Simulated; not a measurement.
The numbers below are computed, except where a source is named.
Species: Rf5+. Configuration: [Rn] 5f12 6f1 (not the ground configuration).

Code: a radial shooting solver on a logarithmic mesh with Libxc functionals. Model: Dirac Kohn-Sham, PBE, spin-unpolarised, spherical densities, finite nucleus; open shells fill j = l - 1/2 first; Fermi nuclear charge, rms radius 5.95 fm (estimated from 0.836 A^(1/3) + 0.57 fm).

Energy parts (hartree):
total: -38705.9395
kinetic: 51349.3656
electron-nucleus: -103342.8181
Hartree: 13890.4856
exchange-correlation: -602.9726

Orbitals (lengths in bohr, moments of r in powers of bohr; r(max) is where P^2 peaks; r(90%) holds 90 % of the orbital's charge):
\begin{tabular}{lrrrrrr}
orbital & occ. & eigenvalue (hartree) & r(max) & <r^4> & <r^2> & r(90%) \\ \hline
1s1/2 & 2 & -5776.701 & 0.006357 & 9.894e-08 & 0.0001814 & 0.0212 \\
2s1/2 & 2 & -1135.426 & 0.03978 & 0.00001250 & 0.002613 & 0.0741 \\
2p1/2 & 2 & -1102.003 & 0.02712 & 6.793e-06 & 0.001736 & 0.0632 \\
2p3/2 & 4 & -837.7237 & 0.03777 & 0.00001646 & 0.002888 & 0.0792 \\
3s1/2 & 2 & -299.3689 & 0.1133 & 0.0004451 & 0.01705 & 0.180 \\
3p1/2 & 2 & -283.5083 & 0.1039 & 0.0003664 & 0.01506 & 0.172 \\
3p3/2 & 4 & -220.7041 & 0.1247 & 0.0006947 & 0.02105 & 0.202 \\
3d3/2 & 4 & -195.8242 & 0.09487 & 0.0004255 & 0.01555 & 0.179 \\
3d5/2 & 6 & -184.1581 & 0.1002 & 0.0005051 & 0.01710 & 0.187 \\
4s1/2 & 2 & -83.47605 & 0.2510 & 0.008537 & 0.07725 & 0.374 \\
4p1/2 & 2 & -75.94850 & 0.2457 & 0.008389 & 0.07570 & 0.374 \\
4p3/2 & 4 & -58.59893 & 0.2845 & 0.01468 & 0.1007 & 0.429 \\
4d3/2 & 4 & -46.78229 & 0.2708 & 0.01437 & 0.09708 & 0.429 \\
4d5/2 & 6 & -43.77998 & 0.2812 & 0.01658 & 0.1045 & 0.444 \\
4f5/2 & 6 & -28.21678 & 0.2329 & 0.01467 & 0.09252 & 0.432 \\
4f7/2 & 8 & -27.36348 & 0.2373 & 0.01569 & 0.09587 & 0.440 \\
5s1/2 & 2 & -21.74720 & 0.5064 & 0.1331 & 0.3091 & 0.740 \\
5p1/2 & 2 & -18.54405 & 0.5144 & 0.1503 & 0.3259 & 0.764 \\
5p3/2 & 4 & -13.88040 & 0.5900 & 0.2651 & 0.4326 & 0.881 \\
5d3/2 & 4 & -9.19184 & 0.6186 & 0.3835 & 0.5086 & 0.969 \\
5d5/2 & 6 & -8.50505 & 0.6414 & 0.4488 & 0.5498 & 1.01 \\
6s1/2 & 2 & -5.21872 & 1.036 & 2.665 & 1.377 & 1.57 \\
6p1/2 & 2 & -4.16955 & 1.104 & 3.746 & 1.618 & 1.71 \\
6p3/2 & 4 & -3.29315 & 1.292 & 7.090 & 2.229 & 2.01 \\
5f5/2 & 6 & -3.19479 & 0.7265 & 1.441 & 0.9052 & 1.35 \\
5f7/2 & 6 & -3.07455 & 0.7409 & 1.591 & 0.9494 & 1.38 \\
6d3/2 & 0 & -2.05004 & 1.564 & 18.40 & 3.522 & 2.56 \\
6d5/2 & 0 & -1.96387 & 1.630 & 21.45 & 3.810 & 2.66 \\
7s1/2 & 0 & -1.85711 & 2.238 & 53.02 & 6.224 & 3.31 \\
6f5/2 & 1 & -1.00256 & 2.682 & 150.4 & 10.12 & 4.35 \\
6f7/2 & 0 & -0.99399 & 2.723 & 157.2 & 10.36 & 4.40 \\
\end{tabular}

The highest occupied level is 6f5/2 at -27.281 eV. The configuration is held as typed, so some empty levels lie below it. The electron density at the nucleus is 1.719e+07 e/bohr^3. The density falls to 0.001 e/bohr^3 at r = 4.00 bohr.

The run behind this took 0.16 s on one thread (processor not recorded).
